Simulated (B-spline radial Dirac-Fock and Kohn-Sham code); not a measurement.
# Binding energies of At²²⁺

System: astatine as At²²⁺ in the configuration [Kr] 4d10 4f14 5s2 5p1; nuclear rms radius 5.5391 fm (A = 210).

The computed values come from a B-spline atomic structure program: relaxed Dirac-Fock hole states (ΔSCF) with Breit and QED corrections and a finite nucleus. Correlation and solid-state effects are left out. Energies are counted from the vacuum level.

All terms are in eV, carry their sign (relaxation lowers the binding energy) and add up to the binding energy; ⟨r⟩ is the mean radius of the orbital in the initial state.

| subshell | −ε (Koopmans) | relaxation | Breit | QED | binding energy | ⟨r⟩ (bohr) |
| --- | --- | --- | --- | --- | --- | --- |
| K (1s) | 96937.8 | -85.30 | -364.97 | -193.67 | 96293.8 | 0.015 |
| L1 (2s) | 18173.9 | -46.85 | -43.59 | -30.51 | 18052.9 | 0.064 |
| L2 (2p1/2) | 17469.0 | -51.98 | -72.02 | -1.34 | 17343.7 | 0.052 |
| L3 (2p3/2) | 14863.9 | -47.39 | -40.76 | -3.63 | 14772.1 | 0.061 |
| M1 (3s) | 4908.0 | -22.27 | -8.52 | -7.18 | 4870.0 | 0.165 |
| M2 (3p1/2) | 4590.5 | -23.58 | -14.36 | -0.52 | 4552.0 | 0.156 |
| M3 (3p3/2) | 3995.1 | -21.14 | -7.62 | -0.95 | 3965.4 | 0.172 |
| M4 (3d3/2) | 3485.7 | -24.30 | -6.46 | 0.52 | 3455.4 | 0.150 |
| M5 (3d5/2) | 3361.4 | -23.46 | -4.28 | 0.20 | 3333.9 | 0.155 |
| N1 (4s) | 1588.8 | -5.63 | -2.06 | -1.86 | 1579.3 | 0.361 |
| N2 (4p1/2) | 1447.6 | -5.75 | -3.42 | -0.10 | 1438.3 | 0.362 |
| N3 (4p3/2) | 1295.4 | -4.65 | -1.67 | -0.21 | 1288.9 | 0.394 |
| N4 (4d3/2) | 1067.7 | -4.82 | -1.20 | 0.14 | 1061.8 | 0.394 |
| N5 (4d5/2) | 1038.8 | -4.48 | -0.70 | 0.07 | 1033.7 | 0.404 |
| N6 (4f5/2) | 741.2 | -4.93 | -0.17 | 0.12 | 736.2 | 0.398 |
| N7 (4f7/2) | 734.2 | -4.75 | 0.05 | 0.09 | 729.6 | 0.403 |
| O1 (5s) | 668.8 | -0.52 | -0.60 | -0.51 | 667.2 | 0.729 |
| O2,3 (5p) | 591.4 | -0.39 | -0.62 | -0.04 | 590.4 | 0.804 |

For the deepest level, K (1s), the Breit terms make up -0.379 % of the binding energy, QED -0.201 % and orbital relaxation -0.089 %.

Spin-orbit splittings: 2p 2571.6 eV, 3p 586.6 eV, 3d 121.6 eV, 4p 149.5 eV, 4d 28.14 eV, 4f 6.55 eV.

Going to the tabulated ground configuration of the next ion removes an electron from O2,3 (5p), computed at 590.4 eV. NIST lists 630 ± 30 eV as the ionisation energy of this species (theoretical), +39.65 eV from the computed value. Where a p, d or f shell is open in either ion the computed value averages over both j values and all terms, while the table refers to the lowest levels; that difference holds spin-orbit splitting (largest in heavy or highly charged ions), term energies where several electrons share open shells, and correlation, and it can reach 10 % or more.
